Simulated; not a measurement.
`[SiH3][CH2][AlH][Cl]` + `N=C=O` → `O=C=[N][AlH][Cl]` + `C[SiH3]` at 500 K and 1 bar (ligand exchange at the Al–C bond).

Isolated molecules relaxed with PBE0-D4/def2-TZVP; ΔE leaves out vibrations. CCSD(T)/CBS adds triple-zeta CCSD(T) − MP2 to the extrapolated MP2 energy (def2 sets, frozen cores). This one scheme is used for every species. One conformer a species, not always the lowest.

```tsv
species	CCSD(T)/CBS energy (Eh)	H − E (kJ/mol)	S (J/(mol·K))
`[SiH3][CH2][AlH][Cl]`	-1032.60790	204.5	431.0
`N=C=O`	-168.51995	77.7	264.2
`O=C=[N][AlH][Cl]`	-870.43852	95.9	389.1
`C[SiH3]`	-330.73916	189.7	296.8
```

H − E and S are ideal-gas, rigid-rotor, harmonic terms from PBE0-D4/def2-TZVP, for one conformer and one mirror image of each species. 1 Eh = 2625.50 kJ/mol, R = 8.31446 J/(mol·K).

By hand: ΔE, ΔH, ΔS and ΔG.

ΔE = (-870.43852) + (-330.73916) − (-1032.60790) − (-168.51995) = -0.04983 Eh = -130.8 kJ/mol. Δ(H − E) = 95.9 + 189.7 − 204.5 − 77.7 = 3.4, so ΔH = -127.4 kJ/mol. ΔS = 389.1 + 296.8 − 431.0 − 264.2 = -9.3 J/(mol·K). ΔG = -127.4 − 500 × (-9.3)/1000 = -122.8 kJ/mol.

By hand: the equilibrium constant, and the temperature at which ΔG would vanish if ΔH and ΔS stayed fixed.

log₁₀ K = −ΔG/(RT ln 10) = 12.8. ΔG = 0 at ΔH/ΔS = 13699 K, far beyond where these terms or the molecules hold.

The number of gas molecules stays the same, so ΔS is small and ΔH decides. A doubt of 5 kJ/mol in ΔE shifts log₁₀ K by 0.5 here. Other conformers and mirror images would add mixing entropy, several J/(mol·K) or more a flexible species. Modes under 60 cm⁻¹, often nearly free rotors, make the harmonic entropy too high. These are equilibria of isolated gas molecules and say nothing of rates. Largest T1 diagnostic: 0.018 (customary marks: 0.02 for closed shells, 0.045 for open ones).

Wall times of runs on species here (4 to 10 atoms): PBE0-D4/def2-TZVP relaxation (4 runs), 2.9 s to 1.9 min each; PBE0-D4/def2-TZVP vibrational analysis (4 runs), 16 s to 5.2 min each. They ran on 2 to 4 threads of Arm Neoverse V2 or Intel Xeon Platinum 8259CL (where recorded). Some hosts were shared with other jobs. The program was a development build.
